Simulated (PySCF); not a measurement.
These are PBE-D3(BJ)/def2-TZVP // r2SCAN-D4/def2-TZVP (PySCF) values and carry that method's errors. All species are isolated molecules in the gas phase. One relaxed conformer stands for a flexible species; it need not be the lowest. Delta-SCF ions had no search for a lower state. Excitations are Tamm–Dancoff values on a coarser integration grid. The basis has no diffuse functions, so Rydberg states are missing or too high.

Reference species (SMILES): `C[SiH2]CO` (C–Si–C–O torsion 173°, Si–C–O–H torsion -54°) (neutral, multiplicity 1).

| Property | Value |
|---|---|
| S1–T1 gap (TDA) | 0.33 eV |
| vertical ionisation energy (Delta-SCF) | 9.38 eV |

Changed species: `O[C@@H]([SiH3])C` (Si–C–O–H torsion 178°).

Problem. Give the shifts of the S1–T1 gap (TDA) and vertical ionisation energy (Delta-SCF).

Solution. the S1–T1 gap (TDA) decreases by 0.11 eV, to 0.22 eV; the vertical ionisation energy (Delta-SCF) rises by 0.46 eV, to 9.84 eV.
